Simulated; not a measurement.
`C[C](=S)[ZnH]` + NH₃ → `N[C](=S)[ZnH]` + CH₄ at 700 K and 1 bar (substitution at a C–C bond).

Program: an electronic-structure code. Geometries: PBE0-D4/def2-TZVP. ΔE: electronic, gas phase. CCSD(T)/CBS adds triple-zeta CCSD(T) − MP2 to the extrapolated MP2 energy (def2 sets, frozen cores). This one scheme is used for every species. Scalar relativity is left out up to krypton. One conformer a species, not always the lowest. Close contacts that the SMILES don't draw, and that count in the energies: Zn···S 2.57 Å in `N[C](=S)[ZnH]`.

| species | CCSD(T)/CBS energy (Eh) | H − E (kJ/mol) | S (J/(mol·K)) |
| --- | --- | --- | --- |
| `C[C](=S)[ZnH]` | -2254.62441 | 193.4 | 423.0 |
| NH₃ | -56.50880 | 116.9 | 226.5 |
| `N[C](=S)[ZnH]` | -2270.69371 | 164.4 | 406.7 |
| CH₄ | -40.46206 | 145.9 | 224.0 |

H − E and S are ideal-gas, rigid-rotor, harmonic terms from PBE0-D4/def2-TZVP, for one conformer and one mirror image of each species. 1 Eh = 2625.50 kJ/mol, R = 8.31446 J/(mol·K).

**Question.** By hand: ΔE, ΔH, ΔS and ΔG.

**Answer.** ΔE = (-2270.69371) + (-40.46206) − (-2254.62441) − (-56.50880) = -0.02256 Eh = -59.2 kJ/mol. Δ(H − E) = 164.4 + 145.9 − 193.4 − 116.9 = 0.0, so ΔH = -59.2 kJ/mol. ΔS = 406.7 + 224.0 − 423.0 − 226.5 = -18.8 J/(mol·K). ΔG = -59.2 − 700 × (-18.8)/1000 = -46.0 kJ/mol.

**Question.** By hand: the equilibrium constant, and the temperature at which ΔG would vanish if ΔH and ΔS stayed fixed.

**Answer.** log₁₀ K = −ΔG/(RT ln 10) = 3.4. ΔG = 0 at ΔH/ΔS = 3149 K, far beyond where these terms or the molecules hold.

ΔH outweighs TΔS. A doubt of 5 kJ/mol in ΔE shifts log₁₀ K by 0.4 here. Other conformers and mirror images would add mixing entropy, several J/(mol·K) or more a flexible species. These are equilibria of isolated gas molecules and say nothing of rates. Largest T1 diagnostic: 0.019 (customary marks: 0.02 for closed shells, 0.045 for open ones).

Wall-clock times of runs on species here (4 to 8 atoms): PBE0-D4/def2-TZVP relaxation (4 runs), 0.85 to 31 s each; PBE0-D4/def2-TZVP vibrational analysis (4 runs), 1.7 s to 1.7 min each. They ran on 2 to 4 threads of various AMD EPYC, Arm Neoverse and Intel Xeon processors (where recorded). Some hosts were shared, and the program was a development build.
